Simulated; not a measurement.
Np V, 89 electrons, occupied as [Rn] 5f1 6f2 (not the ground configuration). All-electron calculation, scalar-relativistic Kohn-Sham, PBE, spin-polarised, spherical densities, finite nucleus; open shells are filled with parallel spins first (spin-orbit coupling, left out, can overturn this in heavy ions); Fermi nuclear charge, rms radius 5.7436 fm. Program: a radial shooting solver on a logarithmic mesh with Libxc functionals.

Unscreened Slater integrals over Kohn-Sham orbitals (hartree). They are taken over the spin-up orbitals.

integral,value
"F0(6f,6f)",0.25805
"F2(6f,6f)",0.14068
"F4(6f,6f)",0.095938
"F6(6f,6f)",0.071987
"F0(6f,5f)",0.32939
"F2(6f,5f)",0.072622
"F4(6f,5f)",0.032221
"F6(6f,5f)",0.020021
"G0(6f,5f)",0.018991
"G2(6f,5f)",0.022942
"G4(6f,5f)",0.018508
"G6(6f,5f)",0.014755
"F0(6f,6p)",0.31704
"F2(6f,6p)",0.097142
"G2(6f,6p)",0.027198
"G4(6f,6p)",0.021268
"F0(6f,6s)",0.32325
"G3(6f,6s)",0.011514
"F0(5f,5f)",0.76707
"F2(5f,5f)",0.39112
"F4(5f,5f)",0.25815
"F6(5f,5f)",0.19044
"F0(5f,6p)",0.62400
"F2(5f,6p)",0.28538
"G2(5f,6p)",0.18127
"G4(5f,6p)",0.13746
"F0(5f,6s)",0.69735
"G3(5f,6s)",0.22138
"F0(6p,6p)",0.55646
"F2(6p,6p)",0.30690
"F0(6p,6s)",0.59787
"G1(6p,6s)",0.37982
"F0(6s,6s)",0.65598

Derived for the open shells (J is the average intra-shell exchange parameter used in DFT+U). 5f: F4/F2 = 0.660, F6/F2 = 0.487, J = (286 F2 + 195 F4 + 250 F6)/6435 = 0.03260 hartree. 6f: F4/F2 = 0.682, F6/F2 = 0.512, J = (286 F2 + 195 F4 + 250 F6)/6435 = 0.01196 hartree.

The calculation behind this took 0.35 s (wall time) on one thread (processor not recorded).
